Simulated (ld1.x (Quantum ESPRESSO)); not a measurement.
Results of a calculation; reference values are marked as such.
Hardness and transferability of assorted potentials

Generated with ld1.x 7.5 (TM, RRKJ, ultrasoft, PAW), atompaw 4.2 or ONCVPSP 4.0.1. The cutoff is in Ry: for ld1.x and atompaw files where the sum of valence levels is converged to 10 mRy in a Bessel basis, for ONCV files where the hardest occupied wave has 1 mHa per electron of residual kinetic energy. The error is the largest all-electron minus pseudo excitation energy over each file’s own four to seven test configurations (ionisations up to +4, promotions, holes and added fractions of an electron), all of which were solved. The labels leave out finer settings (local radius, basis sizes, second energies), which also bear on the numbers. Spin-polarised tests are not counted. The rows are a selection from randomly drawn settings: files with unsolved tests, undetermined cutoffs or missed reference levels are left out.

| element | potential | cutoff (Ry) | largest error (meV) | bound ghosts |
| --- | --- | --- | --- | --- |
| Be | PAW, BLYP, non-relativistic, rc 2.00/3.65/3.60 (spd), local smoothed, core correction yes, reference 2s1.5 2p0 | 6 | -3.4 | none |
| Nb | TM semilocal, PBE, scalar-relativistic, rc 2.70/3.00/1.40 (spd), local d, core correction no, reference 4d3 5s2 5p0 | 40 | +536 | none |
| Mo | TM, BLYP, scalar-relativistic, rc 1.35/2.00/1.45 (spd), local s, core correction no, reference 4s2 4p6 4d4.5 5s0 5p0 | 80 | +325 | none |
| Hg | TM, PBE, scalar-relativistic, rc 1.70/2.90/1.30 (spd), local s, core correction no, reference 5d10 6s1 6p1 | 70 | -51 | none |
| At | TM, PBE, non-relativistic, rc 1.50/2.25/2.40 (spd), local s, core correction yes, reference 6s2 6p5 | 80 | -27 | none |

(1) Fill in the row for Kr: TM, LDA (PZ), non-relativistic, rc 1.45/1.30 (sp), local s, core correction yes, reference 4s2 4p5.

(2) Fill in the row for B: RRKJ, PBE, scalar-relativistic, rc 1.35/2.90/2.85 (spd), local p, core correction yes, reference 2s2 2p0.

Answers

(1) cutoff 60 Ry, largest error +83 meV, bound ghosts: none.

(2) cutoff 35 Ry, largest error +116 meV, bound ghosts: none.

Time and hardware: 7 timed runs behind this needed 0.91 to 4.2 s of wall time each (median 1.6 s), on one thread (processor not recorded).
